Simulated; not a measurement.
The numbers below are computed, except where a source is named.
Problem. Numerical settings for neutral roentgenium, [Rn] 5f14 6d10 7s1. Level of theory: scalar-relativistic Kohn-Sham, SCAN, spin-polarised, spherical densities, finite nucleus; open shells are filled with parallel spins first (spin-orbit coupling, left out, can overturn this in heavy ions); meta-GGA in the generalised Kohn-Sham scheme; Fermi nuclear charge, rms radius 6.05 fm (estimated from 0.836 A^(1/3) + 0.57 fm) (a radial shooting solver on a logarithmic mesh with Libxc functionals). The defaults (mesh step 0.008 in ln r, mesh end at 40 bohr or more with all orbitals vanishing there, Anderson mixing 0.5 over 9 steps, residual threshold near 1e-9 with the energy settled to 1e-9 hartree or 1e-11 of itself, here a cap of 88 iterations) give E = -45788.039 hartree and 6d at -6.485 eV in 12 iterations. Run on one thread of a shared host, so times are rough (Arm Neoverse V1): 0.36 s of CPU time, 0.36 s wall, 12 iterations on 2440 mesh points. One setting is changed at a time: mesh step in ln r 0.2; mesh step in ln r 0.003; mesh step in ln r 0.005; mesh end (bohr) 1; mesh end (bohr) 8; residual threshold 1e-05; residual threshold 1e-13; mixing 0.2; linear mixing, mixing 1; linear mixing, mixing 0.05; mixing history 2; iteration cap 2. Which runs fail to converge, and which converge to a wrong energy?

Solution. Not converged within the cap: mesh step in ln r 0.2; linear mixing, mixing 1; linear mixing, mixing 0.05; iteration cap 2. Settled on a wrong energy, with an occupied level pushed above zero by the early mesh end: mesh end (bohr) 1 (+510 hartree). Apart from these: no run marked as converged misses the energy by more than 1 mhartree.
